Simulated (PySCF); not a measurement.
4,4-difluoro-1,3-dioxolane (C3H4F2O2), SMILES C1OCC(F)(O1)F. Atoms are numbered in the order given.

```xyz
11

F     -1.3761     0.7274    -0.8375
C     -0.5093     0.3398     0.1118
F     -0.9894     0.8173     1.2751
C     -0.3079    -1.1778     0.1611
O      0.9184    -1.3551    -0.4912
C      1.6495    -0.2169    -0.1831
O      0.7229     0.8517    -0.1556
H     -1.1005    -1.7210    -0.3679
H     -0.2717    -1.4945     1.2206
H      2.3984    -0.0305    -0.9650
H      2.1394    -0.2993     0.8095
```
Charge 0, spin multiplicity 1.

Coordinates come from a PBE0-D3(BJ)/def2-SVP optimisation. Other conformers were not sampled.

Two levels are set side by side: PBE/pcSseg-1 (PySCF) and HF/pcSseg-1 (PySCF). GIAO shifts against CFCl3 (¹⁹F), H2O (¹⁷O), TMS (¹H), TMS (¹³C) at the same level; non-relativistic, no solvent, atoms listed together averaged. Differences are taken from unrounded values.

```csv
quantity,HF,PBE,PBE minus HF
δ(¹³C) of C2 (ppm),117.1,139.8,22.7
δ(¹³C) of C4 (ppm),67.9,78.5,10.5
δ(¹⁷O) of O5 (ppm),38.5,90.2,51.7
δ(¹³C) of C6 (ppm),88.8,105.1,16.3
δ(¹⁷O) of O7 (ppm),113.2,164.3,51.1
```

Rough cost on one machine, each run with all the roots and properties that it gave: HF against PBE within a factor of 2.
